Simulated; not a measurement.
Q: Ac+, 88 electrons, occupied as [Rn] 7s2 (the NIST ground configuration). Calculated with a radial shooting solver on a logarithmic mesh with Libxc functionals: scalar-relativistic Kohn-Sham, PBEsol, spin-polarised, spherical densities, point nucleus. Some entries of the table are withheld. Estimate them.

orbital  occ.  eigenvalue (Ry)  <r> (bohr)  r(max) (bohr)
1s          2        -7871.467     0.01432       0.008605
2s          2        -1453.580     0.06017        0.05077
2p          6        -1220.269         (1)        0.04303
3s          2        -362.8596      0.1552         0.1435
3p          6        -297.5579      0.1588         0.1455
3d         10        -238.1372      0.1442            (2)
4s          2        -90.52910         (3)         0.3203
4p          6        -69.18017         (4)         0.3410
4d         10        -46.76162      0.3774         0.3446
4f         14        -22.63630      0.3788         0.3019
5s          2        -19.83975      0.7138         0.6735
5p          6        -13.39394      0.8047         0.7485
5d         10         -6.41413      0.9608         0.8571
6s          2              (5)       1.594          1.460
6p          6         -1.98897         (6)          1.743
7s          2         -0.68475       3.917          3.541

A: 
(1) 2p <r> (bohr): 0.05563
(2) 3d r(max) (bohr): 0.1188
(3) 4s <r> (bohr): 0.3377
(4) 4p <r> (bohr): 0.3626
(5) 6s eigenvalue (Ry): -3.50903
(6) 6p <r> (bohr): 1.956

Timing: the calculation behind this took 0.35 s of wall time on one thread of Arm Neoverse V2. The host was shared, so the time is rough.
